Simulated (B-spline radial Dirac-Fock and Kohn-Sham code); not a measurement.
**X-ray scattering factor of Np²⁴⁺**

System: Np²⁴⁺, [Xe] 4f14 5d1.

Calculated with a B-spline atomic structure program, using Dirac-Fock orbitals of the configuration average with a finite nucleus. f₀ is the Fourier transform of the spherical electron density, S the Waller-Hartree incoherent function, and s = sin θ/λ.

```tsv
s (Å⁻¹)	f₀	S
0	69.000	0.000
0.05	68.829	0.147
0.1	68.322	0.580
0.15	67.492	1.273
0.2	66.365	2.186
0.25	64.970	3.275
0.3	63.346	4.491
0.35	61.533	5.792
0.4	59.574	7.140
0.45	57.510	8.510
0.5	55.382	9.881
0.6	51.075	12.592
0.7	46.887	15.224
0.8	42.972	17.748
0.9	39.401	20.125
1	36.191	22.325
1.1	33.321	24.339
1.2	30.756	26.185
1.4	26.397	29.502
1.6	22.892	32.497
1.8	20.112	35.277
2	17.959	37.881
2.5	14.528	43.663
3	12.424	48.235
3.5	10.618	51.626
4	8.953	54.171
5	6.489	57.827
6	5.216	60.378
```

f₀ starts at the number of electrons, 69, and has fallen to half at s ≈ 1.06 Å⁻¹. The sum of ⟨r²⟩ over the electrons is 9.297 bohr².
